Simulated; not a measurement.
Species: At-. Configuration: [Rn].

Calculated with a radial shooting solver on a logarithmic mesh with Libxc functionals: scalar-relativistic Kohn-Sham, LDA (Slater exchange, Perdew-Wang correlation), spin-unpolarised, spherical densities, finite nucleus; Fermi nuclear charge, rms radius 5.5391 fm; Watson sphere of charge +0.74 and radius 6.07 bohr.

Energy parts (eV; the electron-nucleus part includes the sphere):
part                       energy
total                  -622014.38
kinetic                 709571.46
electron-nucleus      -1558574.30
Hartree                 237856.19
exchange-correlation    -10867.74

Orbitals (lengths in bohr, moments of r in powers of bohr):
orbital	occ.	eigenvalue (eV)	<r^2>	<r^4>
1s	2	-95779.27	0.0003257	2.961e-07
2s	2	-17363.60	0.004916	0.00004206
2p	6	-14780.12	0.004238	0.00003572
3s	2	-4233.102	0.03156	0.001500
3p	6	-3499.801	0.03297	0.001701
3d	10	-2782.997	0.02733	0.001305
4s	2	-992.8512	0.1491	0.03197
4p	6	-752.5171	0.1716	0.04325
4d	10	-484.2778	0.1906	0.05671
4f	14	-190.6015	0.2072	0.08091
5s	2	-182.2804	0.6952	0.6885
5p	6	-112.6555	0.9010	1.189
5d	10	-35.4970	1.453	3.439
6s	2	-15.6246	4.400	30.08
6p	6	-3.3943	9.626	175.4

The highest occupied level is 6p at -3.394 eV. The density falls to 0.001 e/bohr^3 at r = 5.07 bohr. The electron density at the nucleus is 3.79e+06 e/bohr^3 (large components only). Summed over all electrons, <r^2> = 94.59 bohr^2, which gives a Langevin (diamagnetic) susceptibility term of -74.9 x 10^-6 cm^3/mol.

Cost: the calculation behind this took 0.18 s (wall time) on one thread (processor not recorded).
